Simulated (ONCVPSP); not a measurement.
**Building the ONCV potential for palladium (PBE, fully relativistic).**

```json
{"Element": "Pd", "Generator": "ONCVPSP 4.0.1", "Type": "optimised norm-conserving Vanderbilt (ONCV)", "Functional": "PBE", "Relativity": "fully relativistic", "Frozen core": "[Ar] 3d10", "Valence charge": "18", "Reference configuration": "4s2 4p6 4d9.75 (charge +0.25)", "Partial waves": "4s: rc 1.15 bohr, ncon 4, nbas 8, qcut 11.3 1/bohr, 2 projectors, debl 1.4 Ha; 4p: rc 1.15 bohr, ncon 5, nbas 9, qcut 7.9 1/bohr, 1 projector; 4d: rc 1.70 bohr, ncon 3, nbas 8, qcut 9.7 1/bohr, 2 projectors, debl 3.7 Ha", "Local potential": "polynomial inside 0.75 bohr (lpopt 5, dvloc0 3 Ha)", "Core correction": "Teter function, fcfact 4.25, rcfact 1.35"}
```

Open shells are filled in proportion to 2j + 1.

Task: Does the generator finish with these settings?

Result: No. ONCVPSP 4.0.1 stopped with "ERROR pspot: first pseudo wave function has node, program will stop": the optimised pseudo-wave of the first projector has a node, so the radial equation cannot be inverted for a potential. It happened in the s channel.

Timing: the ONCVPSP run behind this lasted 0.24 s of wall time on one thread (processor not recorded).
